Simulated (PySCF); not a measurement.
C2H7BeNSe. Atoms are numbered in the order given.

```xyz
12

Be    -0.2790    -0.0057     0.0000
N     -1.7811    -0.0022     0.0000
C     -2.5822     0.0025    -1.2099
C     -2.5822     0.0025     1.2099
H     -3.2431    -0.8847    -1.2651
H     -3.2295     0.8995    -1.2678
H     -1.9404    -0.0040    -2.1059
H     -3.2295     0.8995     1.2678
H     -3.2431    -0.8847     1.2651
H     -1.9404    -0.0040     2.1059
Se     1.7518    -0.0422     0.0000
H      1.8355     1.4236     0.0000
```
Charge 0, spin multiplicity 1.

Coordinates come from a ωB97X-D3(BJ)/def2-SVP optimisation. The structure was generated by enumeration; whether it is a known compound was not checked. The values are those of a single conformer.

All values below come from r2SCAN/def2-TZVP (PySCF).

Atomic charges (e):

```csv
atom,Mulliken,Löwdin,IAO,meta-Löwdin
Be1,0.13,-0.24,1.45,1.21
N2,-0.06,-0.04,-0.95,-0.78
C3,(withheld),-0.32,-0.30,-0.23
C4,(withheld),-0.32,-0.30,-0.23
H5,(withheld),0.11,0.12,0.10
H6,(withheld),0.11,0.12,0.10
H7,(withheld),0.12,0.14,0.11
H8,(withheld),0.11,0.12,0.10
H9,(withheld),0.11,0.12,0.10
H10,(withheld),0.12,0.14,0.11
Se11,(withheld),0.16,-0.73,-0.67
H12,0.12,0.08,0.07,0.08
```

**Question.** What belongs in the gaps? (An estimate is asked for; the answer gives what the named calculation found.)

**Answer.** 
- C3, Mulliken: -0.26
- C4, Mulliken: -0.26
- H5, Mulliken: 0.10
- H6, Mulliken: 0.10
- H7, Mulliken: 0.11
- H8, Mulliken: 0.10
- H9, Mulliken: 0.10
- H10, Mulliken: 0.11
- Se11, Mulliken: -0.27
